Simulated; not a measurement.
Reactions of C2H7BN2Si, SMILES `CB[Si]1(N)C=N1`.

Computed with an electronic-structure code on PBE0-D4/def2-TZVP structures; ΔE is electronic, products minus reactants. CBS: MP2 limit from def2 TZ/QZ plus the TZ coupled-cluster correction, frozen cores. This one scheme is used for every species. One conformer a species, not always the lowest.

(1) Order these by ΔE at CCSD(T)/CBS, lowest first. (Best estimate.)
A. `CB[Si]1(N)C=N1` + `BNC` → `BN(C)BC` + `N[SiH]1C=N1`
B. `CB[Si]1(N)C=N1` + H₂O → `CBO` + `N[SiH]1C=N1`
C. `CB[Si]1(N)C=N1` + CH₃NH₂ → `CBNC` + `N[SiH]1C=N1`

Largest T1 diagnostic: 0.018, for `CB[Si]1(N)C=N1`.

Answers

(1) C (-158.8 kJ/mol), B (-150.4 kJ/mol), A (-104.4 kJ/mol).

Wall-clock times of runs on species here: PBE0-D4/def2-TZVP vibrational analysis (6 runs), 0.8 s to 3.1 min each. They ran on 2 to 4 threads of Arm Neoverse V1 or Arm Neoverse V2 (where recorded). Some shared hosts; development build.
